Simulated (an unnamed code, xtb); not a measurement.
Molecule: MoCl, net charge 0, sextet state. The spin state was set by rule; other spins were not relaxed. SMILES: [Cl][Mo]

Atoms: Mo1, Cl2. Bonds: Mo1-Cl2.

Optimised bond lengths (Å) and angles (degrees) at several levels: GFN-FF with xtb; wB97X-V/def2-TZVP with the unnamed code; MP2/def2-TZVP with the unnamed code.

```json
[
 {"coordinate": "Mo1-Cl2", "GFN-FF": "2.085", "wB97X-V/def2-TZVP": "2.294", "MP2/def2-TZVP": "2.310"}
]
```
